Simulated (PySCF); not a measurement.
The 14-electron isoelectronic series, non-relativistic

Calculated with PySCF 2.14 from differences of total energies of unrestricted determinants, without spin-orbit coupling. Each ion has its own even-tempered basis scaled to its charge (16s10p4d4f for the first); frozen: 1s2. Ionisation energies in eV.

```
  ion      configuration      UHF      LDA      PBE     PBE0   r2SCAN  MP2 (outer shells)  CCSD (outer shells)  NIST (with spin-orbit, Breit and QED)
 W⁶⁰⁺  [Ne] 3s2 3p2 (3P)   6135.7   6137.2   6138.2   6137.9   6138.1              6135.6               6135.1                           6596 ± 7 (s)
Os⁶²⁺  [Ne] 3s2 3p2 (3P)   6527.7   6529.2   6530.2   6529.9   6530.1              6527.6               6527.0                          7039 ± 15 (t)
Pt⁶⁴⁺  [Ne] 3s2 3p2 (3P)   6931.6   6933.2   6934.3   6934.0   6934.1              6931.5               6930.9                          7512 ± 24 (t)
Hg⁶⁶⁺  [Ne] 3s2 3p2 (3P)   7348.0   7349.5   7350.7   7350.3   7350.6              7347.9               7347.2                          8010 ± 40 (t)
Pb⁶⁸⁺  [Ne] 3s2 3p2 (3P)   7776.1   7777.7   7778.9   7778.5   7778.7              7776.1               7775.4                          8520 ± 50 (t)
Rn⁷²⁺  [Ne] 3s2 3p2 (3P)   8668.8   8670.3   8671.6   8671.2   8671.4              8668.6               8668.0                          9610 ± 70 (t)
Ra⁷⁴⁺  [Ne] 3s2 3p2 (3P)   9133.4   9134.9   9136.3   9135.9   9136.1              9133.2               9132.4                         10190 ± 90 (t)
Th⁷⁶⁺  [Ne] 3s2 3p2 (3P)   9610.0   9611.5   9612.9   9612.5   9612.7              9609.6               9608.8                        10790 ± 110 (t)
 U⁷⁸⁺  [Ne] 3s2 3p2 (3P)  10098.6  10100.1  10101.6  10101.2  10101.4             10098.4              10097.6                        11410 ± 120 (t)
```

(1) Interpolate the row of Po⁷⁰⁺.

Each ion has its own basis, so a series isn't perfectly smooth.

NIST values marked (s) are semi-empirical, (t) theoretical. Open shells are high-spin determinants of the terms that Hund's rules give.

All relativistic terms are absent from the calculated values; where these lie close to NIST, scalar and spin-orbit shifts of opposite sign can cancel.

## Answers

(1) configuration [Ne] 3s2 3p2 (3P); UHF 8216.5; LDA 8218.0; PBE 8219.2; PBE0 8218.9; r2SCAN 8219.1; MP2 (outer shells) 8216.2; CCSD (outer shells) 8215.5; NIST (with spin-orbit, Breit and QED) 9050 ± 60 (t).
